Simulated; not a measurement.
The numbers below are computed, except where a source is named.
Exchange energies: the exact (Fock) value of the Kohn-Sham orbitals and density-functional approximations, in hartree. Species: Sg6+ [Rn] 5f14; Mg2+ [Ne]; Mg [Ne] 3s2. Code: a radial shooting solver on a logarithmic mesh with Libxc functionals. Model: non-relativistic Kohn-Sham, PBE, spin-polarised, spherical densities, point nucleus. Every spin shell is full or empty, so the densities are truly spherical. Functionals are evaluated on that one density, not self-consistently.

| functional | Sg6+ | Mg2+ | Mg |
|---|---|---|---|
| exact | -542.575 | -15.6336 | -15.9554 |
| LDA | -524.40 | -14.277 | -14.595 |
| B88 | -542.86 | -15.643 | -15.982 |
| PBEsol | -533.88 | -15.053 | -15.384 |
| OPTX | -554.66 | -15.640 | -15.968 |
| B86b | -542.44 | -15.654 | -16.002 |
| TPSS | -539.92 | -15.693 | -16.028 |
| SCAN | -542.46 | -15.693 | -16.012 |
| MS2 | -538.87 | -15.677 | -16.013 |
| Tao-Mo | -538.11 | -15.647 | -15.986 |
| TASK | -533.85 | -15.243 | -15.490 |

Cost: 3 timed runs behind this needed 0.16 to 0.46 s of wall time each, on one thread (processor not recorded).
